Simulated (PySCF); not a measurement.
BrH₅N₂OSi. Atoms are numbered in the order given.

```xyz
10

N     -1.2491     1.6702     0.7811
Si    -0.1216     0.4010     0.7466
N      1.4218     1.0462     1.0774
O     -0.7727    -0.7454     1.7509
Br     0.1904    -0.6634    -1.2232
H     -1.0530     2.5462     0.3139
H     -2.2400     1.4736     0.8496
H      2.2622     0.6123     0.7177
H      1.5834     1.5764     1.9260
H     -0.5424    -1.6537     1.5352
```

Geometry optimised at PBE0-D3(BJ)/def2-SVP. This is a generated structure with no PubChem entry under its InChIKey; it may be hypothetical. Other conformers were not sampled.

Method: PBE/def2-TZVP in PySCF.

ESP charges are fitted to the potential on shells at 1.4 to 2.0 van der Waals radii. Atomic charges (e):

| atom | meta-Löwdin | Löwdin | ESP fit | IAO | Mulliken |
|---|---|---|---|---|---|
| N1 | -0.72 | … | -0.77 | -0.85 | -0.55 |
| Si2 | 1.18 | … | 0.61 | 1.32 | 0.60 |
| N3 | -0.73 | … | -0.88 | -0.86 | -0.56 |
| O4 | -0.74 | -0.09 | -0.53 | -0.78 | -0.46 |
| Br5 | -0.33 | … | -0.22 | -0.33 | -0.28 |
| H6 | 0.25 | 0.16 | 0.35 | 0.28 | 0.23 |
| H7 | 0.25 | 0.16 | 0.34 | 0.28 | 0.24 |
| H8 | 0.25 | 0.16 | 0.35 | 0.28 | 0.24 |
| H9 | 0.24 | 0.16 | 0.39 | 0.28 | 0.23 |
| H10 | 0.35 | 0.17 | 0.37 | 0.37 | 0.31 |

Problem. Some entries are withheld; supply them. (Estimate from the structure and the level; the computed values follow.)

Solution. 
- N1, Löwdin: -0.20
- Si2, Löwdin: -0.43
- N3, Löwdin: -0.22
- Br5, Löwdin: 0.12

Computed Mayer and Wiberg (Löwdin basis) orders of the bonds:
| bond | Mayer | Wiberg |
|---|---|---|
| N1–Si2 | 1.23 | 1.56 |
| Si2–N3 | 1.23 | 1.55 |
| Si2–O4 | 1.26 | 1.66 |
| Si2–Br5 | 1.03 | 1.61 |
| N1–H6 | 0.91 | 0.95 |
| N1–H7 | 0.91 | 0.95 |
| N3–H8 | 0.91 | 0.95 |
| N3–H9 | 0.91 | 0.95 |
| O4–H10 | 0.88 | 1.01 |
